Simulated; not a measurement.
U+, configuration [Rn] 5f4 7d1 (not the ground configuration).

Calculated with a radial shooting solver on a logarithmic mesh with Libxc functionals: scalar-relativistic Kohn-Sham, PBE, spin-unpolarised, spherical densities, point nucleus.

Energy parts (hartree):
| part | energy |
|---|---|
| total | -27978.5857 |
| kinetic | 32950.7636 |
| electron-nucleus | -70851.7814 |
| Hartree | 10394.2776 |
| exchange-correlation | -471.8454 |

Orbitals (lengths in bohr, moments of r in powers of bohr; r(max) is where P^2 peaks):
\begin{tabular}{lrrr}
orbital & occ. & eigenvalue (hartree) & r(max) \\ \hline
1s & 2 & -4267.192 & 0.008112 \\
2s & 2 & -797.9968 & 0.04826 \\
2p & 6 & -662.5026 & 0.04127 \\
3s & 2 & -201.6061 & 0.1366 \\
3p & 6 & -164.0147 & 0.1395 \\
3d & 10 & -131.5280 & 0.1140 \\
4s & 2 & -51.50882 & 0.3043 \\
4p & 6 & -39.23697 & 0.3254 \\
4d & 10 & -26.92466 & 0.3285 \\
4f & 14 & -13.87323 & 0.2855 \\
5s & 2 & -11.57909 & 0.6330 \\
5p & 6 & -7.79445 & 0.7039 \\
5d & 10 & -3.82466 & 0.7970 \\
5f & 4 & -0.35073 & 1.077 \\
6s & 2 & -1.99424 & 1.356 \\
6p & 6 & -1.11126 & 1.630 \\
7d & 1 & -0.12492 & 7.619 \\
\end{tabular}

The highest occupied level is 7d at -3.399 eV. Summed over all electrons, <r^2> = 129.9 bohr^2, which gives a Langevin (diamagnetic) susceptibility term of -103 x 10^-6 cm^3/mol.

Run time: the calculation behind this took 0.23 s (wall time) on one thread (processor not recorded).
